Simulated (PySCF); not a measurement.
# How methods differ on the ionisation energy of Mt¹⁰¹⁺

Mt¹⁰¹⁺ [He] 2s2 2p4 (3P) → Mt¹⁰²⁺ [He] 2s2 2p3 (4S), as a difference of total energies. All numbers are calculated (PySCF 2.14, the spin-free X2C one-electron Hamiltonian (Gaussian nucleus), in an even-tempered Gaussian basis (17 s from 100 bohr⁻², ratio 2.2; 14 p from 130 bohr⁻², ratio 2.2; 5 d from 490 bohr⁻², ratio 2.4; 5 f from 740 bohr⁻², ratio 2.4; 4 g from 1100 bohr⁻², ratio 2.4)). Correlated levels: nothing frozen; virtual orbitals above 40 to 60 times the deepest correlated orbital energy dropped. The calculations carry no spin-orbit coupling.

| method | ionisation energy (eV) |
| --- | --- |
| UHF | 40250.5 |
| LDA | 40234.3 |
| PBE | 40256.0 |
| PBE0 | 40255.1 |
| r2SCAN | 40261.7 |
| B2PLYP | 40255.5 |
| r2SCANh | 40260.8 |
| MP2 (all electrons) | 40252.6 |
| SCS-MP2 (all electrons) | 40252.8 |

Question: How much does correlation contribute at MP2 (all electrons)?

Answer: 40252.6 − (40250.5) = 2.1 eV, measured against UHF.

Spin-orbit coupling is strong in these open shells (close to jj coupling). The scalar numbers leave it out and a first-order estimate fails, so it can dominate the gap to the real levels.

For this ion Breit and QED terms and the two-electron picture change, all absent here, outweigh the differences among the correlated methods.

For comparison: 37800 ± 500 eV (theoretical estimate listed by NIST; NIST Atomic Spectra Database, ionization energies).
